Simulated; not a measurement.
Reaction (redistribution): `N[CH2][Al]([OH])[OH]` + `[F][Zn-]1[O]C(C(F)(F)F)=CC(C(F)(F)F)=[O+]1` → `[OH][Al-]1([OH])[O]C(C(F)(F)F)=CC(C(F)(F)F)=[O+]1` + `N[CH2][Zn][F]`

Computed with an electronic-structure code on PBE0-D4/def2-TZVP structures; ΔE is electronic, products minus reactants. CCSD(T)/CBS is the MP2 limit (def2-TZVPP, def2-QZVPP) plus CCSD(T) − MP2 in def2-TZVPP, frozen cores. DFT in def2-TZVPP. Scalar relativity is left out up to krypton. One conformer a species, not always the lowest.

```csv
level,ΔE (kJ/mol),difference from CCSD(T)/CBS
r2SCAN-D4,-134.2,-18.0
PBE0-D4,-128.7,-12.5
ωB97M-V,-127.9,-11.7
PBE,-131.3,-15.1
r2SCAN,-133.2,-17.0
CCSD(T)/def2-TZVPP,-120.0,-3.8
HF/def2-QZVPP,-101.5,14.7
MP2/def2-QZVPP,-125.7,-9.5
MP2/CBS(def2),-125.3,-9.1
CCSD/CBS(def2),-115.4,0.8
CCSD(T)/CBS,-116.2,0
```

Largest T1 diagnostic among the species: 0.016.

From PBE to PBE0 (25 % exact exchange), in def2-TZVPP and without D4, ΔE moves by +4.6 kJ/mol. In def2-TZVPP, CCSD(T) changes the Hartree–Fock value by −15.0 kJ/mol (the triples alone add −0.9 kJ/mol) and MP2 changes it by −24.1 kJ/mol. The D4 term adds −3.1 kJ/mol with B3LYP and −2.0 kJ/mol with PBE0; it sums over pairs of atoms, weighted by their polarisabilities, and B3LYP, whose exchange is more repulsive, gets the larger term.

B3LYP here is the variant with VWN-RPA as its local correlation; programs differ in this.

CCSD(T)/CBS has its own doubt, a few kJ/mol, so smaller differences from it don't rank the levels.

Wall times of runs on species here (8 to 19 atoms): PBE0-D4/def2-TZVPP single point (4 runs), 2.2 to 3 s each on 4 to 11 threads, plus one NVIDIA H100 GPU for 2 of the runs; PBE0-D4/def2-TZVP vibrational analysis, 2.5 min on one NVIDIA H100 GPU, with 11 threads. They ran on AMD EPYC 7R13 or Arm Neoverse V1 (where recorded). Some hosts were shared, so the times are rough. The program was a development build.
